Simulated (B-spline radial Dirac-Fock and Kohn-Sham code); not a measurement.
## How the binding energies of Fr⁺ add up

System: francium as Fr⁺, 1s2 2s2 2p6 3s2 3p6 3d10 4s2 4p6 4d10 4f14 5s2 5p6 5d10 6s2 6p6; nuclear rms radius 5.6951 fm (A = 223).

These are calculated numbers from a radial finite-basis atomic code; the model is relaxed Dirac-Fock hole states (ΔSCF) with Breit and QED corrections and a finite nucleus. Correlation energy is missing from these numbers. Energies are counted from the vacuum level.

All terms are in eV, carry their sign (relaxation lowers the binding energy) and add up to the binding energy; ⟨r⟩ is the mean radius of the orbital in the initial state.

```
subshell  −ε (Koopmans)  relaxation    Breit      QED  binding energy  ⟨r⟩ (bohr)
       K       101841.8      -99.87  -395.32  -210.10        101136.5       0.015
      L1        18793.4      -59.80   -47.52   -33.53         18652.6       0.061
      L2        18058.5      -65.25   -78.66    -1.76         17912.8       0.050
      L3        15145.6      -60.15   -43.75    -4.08         15037.6       0.060
      M1         4717.4      -33.55    -9.06    -7.87          4666.9       0.160
      M2         4385.6      -35.00   -15.47    -0.62          4334.5       0.151
      M3         3717.1      -32.20    -7.94    -1.06          3675.9       0.168
      M4         3186.0      -35.69    -6.73     0.59          3144.2       0.145
      M5         3047.9      -34.74    -4.35     0.23          3009.0       0.151
      N1         1187.9      -14.93    -1.91    -2.02               ?       0.350
      N2         1040.1      -15.01    -3.41    -0.10          1021.6       0.350
      N3          868.8      -13.50    -1.45    -0.22           853.6       0.383
      N4          630.0      -13.63    -0.96     0.18           615.6       0.384
      N5          597.8      -13.17    -0.41     0.10           584.4       0.395
      N6          284.2      -13.63     0.17     0.15           270.9       0.393
      N7          276.4      -13.38     0.40     0.12           263.6       0.399
      O1          255.3       -5.32    -0.32    -0.44           249.2       0.756
      O2          198.7       -5.05    -0.59     0.00           193.1       0.795
      O3          162.1       -4.41    -0.17    -0.02           157.5       0.873
      O4          77.14       -3.71    -0.03     0.05           73.45       1.016
      O5          71.88       -3.53     0.06     0.04           68.45       1.048
      P1          41.74       -0.90    -0.03    -0.07           40.74       1.805
      P2          25.67       -0.79    -0.06     0.01           24.82       2.054
      P3          20.39       -0.56     0.00     0.00           19.83       2.320
```

Task: Which binding energy belongs in the row of N1?

Result: 1169.0 eV, the sum of the terms in that row (to rounding).

For the deepest level, K (1s), the Breit terms make up -0.391 % of the binding energy, QED -0.208 % and orbital relaxation -0.099 %.

Going to the tabulated ground configuration of the next ion removes an electron from P3 (6p3/2), computed at 19.83 eV. NIST lists 22.4 ± 1.9 eV as the ionisation energy of this species (semi-empirical), +2.57 eV from the computed value.
